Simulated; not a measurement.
All-electron atom: Am in [Xe] 4f14 5d10 5f7 6p6 7s2 6f2 (not the ground configuration). All-electron calculation, scalar-relativistic Kohn-Sham, TASK exchange with Perdew-Wang LDA correlation, spin-unpolarised, spherical densities, finite nucleus; meta-GGA in the generalised Kohn-Sham scheme; Fermi nuclear charge, rms radius 5.9048 fm. Program: a radial shooting solver on a logarithmic mesh with Libxc functionals.

Radial electron density D(r) = 4 pi r^2 rho(r):

```
   r/bohr * D(r) (the largest magnitude, 184, reaches the edge; | marks zero)
0.0009044 |      *
 0.001296 |          *
 0.001843 |               *
 0.002642 |                      *
 0.003757 |                              *
 0.005385 |                                     *
 0.007718 |                                        *
  0.01097 |                                       *
  0.01573 |                                   *
  0.02237 |                                       *
  0.03206 |                                                   *
  0.04595 |                                                      *
  0.06534 |                                            *
  0.09365 |                                                  *
   0.1332 |                                                  *
   0.1909 |                                 *
   0.2736 |                                       *
    0.389 |                        *
   0.5575 |            *
   0.7928 |          *
    1.136 |    *
    1.629 | *
    2.316 |*
    3.319 *
     4.72 *
    6.765 *
    9.697 *
    13.79 *
    19.76 *
     28.1 *
```

D(r) has 5 maxima, at r = 0.00803, 0.0404, 0.113, 0.278, 12.1 bohr, and minima at 0.0164, 0.0713, 0.199, 6.10 bohr, inside which lie 1.83, 10.80, 30.14, 93.04 electrons.

The calculation behind this needed 0.37 s of wall time on one thread (processor not recorded).
